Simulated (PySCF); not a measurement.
Input for PySCF:
```python
from pyscf import gto, scf, dft

mol = gto.Mole()
mol.atom = '''
    Cl   -1.507441   -1.400475    0.054733
    Ge    0.000000   -0.000000   -0.000000
    Cl   -0.459929    2.005586   -0.052903
    Cl    1.967370   -0.605110   -0.001830
'''
mol.basis = '3-21g'
mol.charge = 1
mol.spin = 0
mol.verbose = 5
mol.build()

mf = dft.RKS(mol)
mf.xc = 'b3lyp'
mf.kernel()
mf.analyze()
```

Task: Estimate the HOMO-LUMO gap that B3LYP/3-21G in PySCF returns for this input.

Result: 5.70 eV

Task: Predict the total energy from B3LYP/3-21G.

Result: -3440.727054 Ha

Task: What nuclear repulsion energy does B3LYP/3-21G give?

Result: 548.2628 Eh

Task: Give the number of basis functions at the level B3LYP/3-21G.

Result: 61
